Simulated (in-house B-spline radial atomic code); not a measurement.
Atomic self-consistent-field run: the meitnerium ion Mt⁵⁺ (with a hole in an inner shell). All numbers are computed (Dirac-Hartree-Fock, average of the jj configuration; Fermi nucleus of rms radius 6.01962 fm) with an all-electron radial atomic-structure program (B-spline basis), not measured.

In the input, a minus or plus after the letter marks the j = l - 1/2 or j = l + 1/2 subshell.

Command:
```bash
python run_scf.py task.json out
```
Settings (nuclear radius in fm, mass in u):
```
Z                109
configuration    1s2 2s2 2p-2 2p+3 3s2 3p6 3d10 4s2 4p6 4d10 4f14 5s2 5p6 5d10 5f14 6s2 6p6 6d5
hamiltonian      dirac
method           hf
spin_polarised   False
nucleus          fermi
rms_radius       6.01962
atomic_mass      277.15353
speed_of_light   137.035999084
```

Output (hartree, bohr):
```
 radial grid: 70 intervals, B-splines of order 8, outer radius 33.6842 bohr

 iter        energy (Eh)    residual
    1      -42967.094933    3.15e+00
    2      -42974.642254    4.07e-01
    3      -42977.971109    1.04e-01
    4      -42978.073673    4.87e-02
    5      -42978.083087    7.25e-03
    6      -42978.083901    2.36e-03
    7      -42978.083988    4.87e-04
    8      -42978.083993    7.21e-05
    9      -42978.083993    2.11e-06
   10      -42978.083993    3.40e-07

 total energy                    -42978.08399
 kinetic                           59827.9043
 electron-nucleus                -117453.8503
 electron-electron                 14647.8620

 first-order corrections (not in the total)
   Gaunt                            75.1160
   retardation                      -7.4115
   frequency dependence             -1.7799
   self-energy                      74.5103
   Uehling                         -25.3856
   Wichmann-Kroll                    1.5776
   recoil                            0.0445

 orbital      occ     eigenvalue          <r>       <r^2>       <1/r>     <1/r^2>       r_max    small
 1s1/2      2.000     -6592.9420    0.0103391 0.000154982     173.612     96943.6    0.005679  1.92e-01
 2s1/2      2.000     -1340.3867    0.0423314  0.00220157     46.1443     18591.3     0.03643  4.72e-02
 2p1/2      2.000     -1304.9146     0.033139  0.00143645     46.5172     6638.45     0.02424  4.77e-02
 2p3/2      3.000      -960.7341     0.046047  0.00259395     27.8441     1073.96     0.03566  3.67e-02
 3s1/2      2.000      -364.0819     0.111381   0.0143867     16.3567     4561.11      0.1041  1.67e-02
 3p1/2      2.000      -346.6421     0.103188    0.012602     16.3641        1728     0.09496  1.68e-02
 3p3/2      4.000      -262.3760     0.125683   0.0184524     11.4416     289.653       0.117  1.36e-02
 3d3/2      4.000      -235.5767     0.107182   0.0134997     11.2987     162.539      0.0884  1.34e-02
 3d5/2      6.000      -220.3545     0.113544   0.0150231     10.4985     135.554     0.09399  1.27e-02
 4s1/2      2.000      -106.3674     0.238805   0.0645942     6.97577     1317.33      0.2303  6.45e-03
 4p1/2      2.000       -97.7687     0.234381   0.0627702     6.89519     498.108      0.2245  6.37e-03
 4p3/2      4.000       -73.6909     0.275041   0.0860651     5.24287     86.2857      0.2644  5.21e-03
 4d3/2      4.000       -60.2640     0.266192   0.0816566     5.06981     47.3733        0.25  4.96e-03
 4d5/2      6.000       -56.1369      0.27753   0.0885337     4.78471     39.7127      0.2607  4.69e-03
 4f5/2      6.000       -38.1643     0.256714   0.0760532     4.56888     25.0073      0.2136  4.34e-03
 4f7/2      8.000       -36.9691     0.262002   0.0790638     4.46205     23.7105      0.2182  4.22e-03
 5s1/2      2.000       -29.3068     0.477393    0.254954     3.18273     379.784       0.461  2.35e-03
 5p1/2      2.000       -25.4283     0.486251    0.265704     3.07997     139.183      0.4659  2.24e-03
 5p3/2      4.000       -18.7169      0.56617    0.359736     2.45472     24.4655      0.5408  1.79e-03
 5d3/2      4.000       -12.9478     0.601554    0.410154     2.24881     12.4265        0.56  1.55e-03
 5d5/2      6.000       -11.9277     0.627036    0.445311     2.13291     10.3925      0.5826  1.44e-03
 5f5/2      6.000        -4.9682     0.736786    0.631056     1.75819     5.14954      0.6326  1.03e-03
 5f7/2      8.000        -4.7608     0.754205    0.661455     1.71278     4.83594      0.6456  9.85e-04
 6s1/2      2.000        -7.1264     0.992437     1.09823     1.40213     90.5615      0.9283  6.74e-04
 6p1/2      2.000        -5.6788      1.05629     1.24828     1.30417     30.7598      0.9756  5.98e-04
 6p3/2      4.000        -4.2404      1.26256     1.77913       1.036     5.04334       1.157  4.21e-04
 6d3/2      2.000        -2.5374      1.55164     2.71268    0.828499      2.0069       1.367  2.76e-04
 6d5/2      3.000        -2.4198      1.62879     2.98351    0.781967     1.64489       1.437  2.48e-04
```

Time taken, with all properties: 0.9 s on 1 thread of AMD EPYC 9R45 96-Core Processor, on a shared host.

For the Dirac Hamiltonian the kinetic term is c α·p + (β - 1)c².
